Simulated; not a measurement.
Caution: the restricted solution is unstable towards spin-unrestricted or complex orbitals, so a lower solution exists and this singlet may not be the ground state.  The multiplicity was assumed; other spin states weren't computed.

# [Ni(edt)2] (charge 0, multiplicity 1)

These are PBE0-D3(BJ)/def2-SVPD // r2SCAN-D4/def2-SVP values and carry that method's errors.

```yaml
HOMO: -6.48 eV
dipole_moment: 0.01 D
LUMO: -4.28 eV
HOMO–LUMO gap: 2.20 eV
fall_of_the_energy_when_the_singlet_is_solved_spin_unrestricted: 0.003 eV
"<S²> of the broken-symmetry singlet": 0.140
total_energy: -88553.05 eV
```

Bond lengths (Å): Ni1–S2 2.150, Ni1–S5 2.150, Ni1–S6 2.150, Ni1–S9 2.150, S2–C3 1.705, C3–C4 1.378, C3–H10 1.096, C4–S5 1.705, C4–H11 1.096, S6–C7 1.705, C7–C8 1.378, C7–H12 1.096, C8–S9 1.705, C8–H13 1.096. Bond angles (°): S2–Ni1–S5 92.4, S2–Ni1–S6 179.9, S2–Ni1–S9 87.6, S5–Ni1–S6 87.6, S5–Ni1–S9 180.0, S6–Ni1–S9 92.4, Ni1–S2–C3 103.4, S2–C3–C4 120.4, S2–C3–H10 117.7, C4–C3–H10 121.9, C3–C4–S5 120.4, C3–C4–H11 121.9, S5–C4–H11 117.7, Ni1–S5–C4 103.4, Ni1–S6–C7 103.4, S6–C7–C8 120.4, S6–C7–H12 117.7, C8–C7–H12 121.9, C7–C8–S9 120.4, C7–C8–H13 121.9, S9–C8–H13 117.7, Ni1–S9–C8 103.4.
Charge 0, spin multiplicity 1.
